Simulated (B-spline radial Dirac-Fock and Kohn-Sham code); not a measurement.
Z = 104 (rutherfordium), transition energy 509 keV. Model: a Dirac-Hartree-Slater potential of the neutral atom with a Latter tail (no hole, which puts coefficients of high multipoles low close above an edge), finite nucleus with surface currents. Program: a radial atomic solver. Subshells that would emit electrons below 1 keV are left out.

Question: A pure transition shows α(K) = 0.0438, L1/L2 = 0.549 and L1/L3 = 2.97. What is its multipolarity?
A. M3
B. M4
C. M1
D. M2
E. E4
F. E1
G. E2
H. E3

Answer: G. For comparison, α(K), L1/L2, L1/L3 are E1 0.0149, 3.38, 8.93; E3 0.106, 0.340, 2.78; E4 0.224, 0.270, 2.54; M1 0.533, 5.71, 372; M2 1.08, 4.95, 25.6; M3 1.81, 3.75, 5.32; M4 3.03, 3.00, 2.20.

Values without a named source are computed, but for edge energies of neutral atoms, which are taken from tables.
